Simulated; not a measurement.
Reactions of C₂H₇MgN (`C[CH2][Mg][NH2]`).

Calculated with an electronic-structure code (gas phase, PBE0-D4/def2-TZVP geometries, no zero-point term in ΔE). CCSD(T)/CBS is the MP2 limit (def2-TZVPP, def2-QZVPP) plus CCSD(T) − MP2 in def2-TZVPP, frozen cores. This one scheme is used for every species. DFT in def2-TZVPP. B3LYP here is the variant with VWN-RPA as its local correlation; programs differ in this. Elements past krypton have def2 core potentials. For Br, Ge, Mg, Sb, Sn outer-core shells are correlated without core-valence functions, which leaves a few kJ/mol of doubt a bond. Scalar relativity is left out up to krypton. Each species was taken in one conformer, which may not be the lowest.

| reaction | HF/CBS(def2) (kcal/mol) | PBE0-D4 (kcal/mol) | B3LYP-D4 (kcal/mol) | r2SCAN-D4 (kcal/mol) |
| --- | --- | --- | --- | --- |
| `C[CH2][Mg][NH2]` + `O[SiH3]` → `[NH2][Mg][O][SiH3]` + `CC` | -51.3 | -44.0 | -45.9 | -46.6 |
| `C[CH2][Mg][NH2]` + `[CH3][Sn]([OH])([Cl])[Cl]` → `CC[O][Sn]([CH3])([Cl])[Cl]` + `[NH2][MgH]` | 8.2 | 10.4 | 9.2 | 10.1 |
| `C[CH2][Mg][NH2]` + H₂S → `[NH2][Mg][SH]` + `CC` | -45.4 | -40.9 | -40.3 | -42.0 |
| `C[CH2][Mg][NH2]` + `OB(S)S` → `COB(S)S` + `[CH3][Mg][NH2]` | 4.2 | 5.7 | 4.3 | 4.9 |
| `C[CH2][Mg][NH2]` + HCl → `[NH2][Mg][Cl]` + `CC` | -64.9 | -56.6 | -57.0 | -58.4 |
| `C[CH2][Mg][NH2]` + `[OH][Ge]([F])([F])[F]` → `C[O][Ge]([F])([F])[F]` + `[CH3][Mg][NH2]` | 5.0 | 7.6 | 5.9 | 6.6 |
| `C[CH2][Mg][NH2]` + HBr → `[NH2][Mg][Br]` + `CC` | -67.8 | -59.0 | -58.7 | -60.5 |
| `C[CH2][Mg][NH2]` + `FBS` → `CCB(F)S` + `[NH2][MgH]` | -11.2 | -10.4 | -9.7 | -10.4 |
| `C[CH2][Mg][NH2]` + `CO[CH2][SbH2]` → `C[O][Mg][NH2]` + `CC[CH2][SbH2]` | -49.0 | -45.0 | -45.4 | -46.6 |

Problem. Give the CCSD(T)/CBS values in the same order. (An estimate is asked.)

Solution. The calculation gave: -46.0, 11.9, -39.9, 5.6, -56.0, 7.5, -58.2, -7.9, -47.4 kcal/mol.

Largest T1 diagnostic: 0.014, for `FBS`.

Wall-clock times of runs on species here (2 to 15 atoms): PBE0-D4/def2-TZVPP single point (23 runs), 0.2 to 24 s each on 2 to 4 threads, plus one NVIDIA H100 GPU for one of the runs; PBE0-D4/def2-TZVP vibrational analysis (18 runs), 1.5 s to 2.9 min each on 2 to 4 threads, plus one NVIDIA H100 GPU for one of the runs. They ran on various AMD EPYC, Arm Neoverse and Intel Xeon processors (where recorded). Some hosts and some GPUs were shared, and the program was a development build.
